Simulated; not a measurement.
Ra24+, 64 electrons, occupied as [Kr] 4d10 4f14 5s2 5p2. Calculated with a radial shooting solver on a logarithmic mesh with Libxc functionals: scalar-relativistic Kohn-Sham, PBE, spin-polarised, spherical densities, finite nucleus; open shells are filled with parallel spins first (spin-orbit coupling, left out, can overturn this in heavy ions); Fermi nuclear charge, rms radius 5.7211 fm.

Radial electron density D(r) = 4 pi r^2 rho(r):

```
   r/bohr * D(r) (the largest magnitude, 170, reaches the edge; | marks zero)
 0.002422 |                *
 0.003154 |                      *
 0.004107 |                           *
 0.005348 |                                 *
 0.006963 |                                      *
 0.009067 |                                        *
  0.01181 |                                      *
  0.01537 |                                    *
  0.01986 |                                   *
  0.02586 |                                       *
  0.03367 |                                                *
  0.04384 |                                                      *
  0.05709 |                                                  *
  0.07434 |                                           *
   0.0968 |                                             *
    0.126 |                                                   *
   0.1641 |                                           *
   0.2137 |                              *
   0.2783 |                                 *
   0.3624 |                                 *
   0.4681 |                   *
   0.6095 |        *
   0.7936 |  *
    1.033 |*
    1.346 *
    1.752 *
```

D(r) has 4 maxima, at r = 0.00936, 0.0449, 0.126, 0.316 bohr, and minima at 0.0186, 0.0799, 0.228 bohr, inside which lie 1.86, 10.87, 30.38 electrons.

Timing: the calculation behind this took 0.26 s of wall time on one thread (processor not recorded).
